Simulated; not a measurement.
System: SiN, charge 0, doublet. SiN (SMILES N#[Si], doublet).
B3LYP-D3(BJ)/def2-TZVP minimum from the program:
```xyz
2

Si     0.0000     0.0000    -0.5225
N      0.0000     0.0000     1.0450
```
Charge 0, spin multiplicity 2.

Total energies in cc-pV(Q+d)Z, 9 correlated electrons, 6 frozen orbitals. Radicals and triplets start from unrestricted determinants; spin-orbit coupling is neglected. Cores are frozen in correlated methods. No relativity. The UHF reference of NSi (N#[Si], doublet) is spin-contaminated (<S^2> up to 0.45 over the pure value in the sets run). It isn't the lowest UHF solution: another minimum lies at -343.31497 Eh, but its CCSD energy is higher (-343.59952 Eh), so all rows start from the solution in the HF row.

```
method    program  energy (Eh)  minus CCSDT(Q) (mEh)
--------  -------  -----------  --------------------
HF        unnamed   -343.31116                320.46
MP2       unnamed   -343.57477                 56.85
CCSD      unnamed   -343.60692                 24.69
CCSD(T)   unnamed   -343.62611                  5.51
CCSDT(Q)  unnamed   -343.63161                  0.00
```

Rough core times of the program's runs on a shared machine: CCSD(T) 5 min, CCSDT(Q) 30 min.
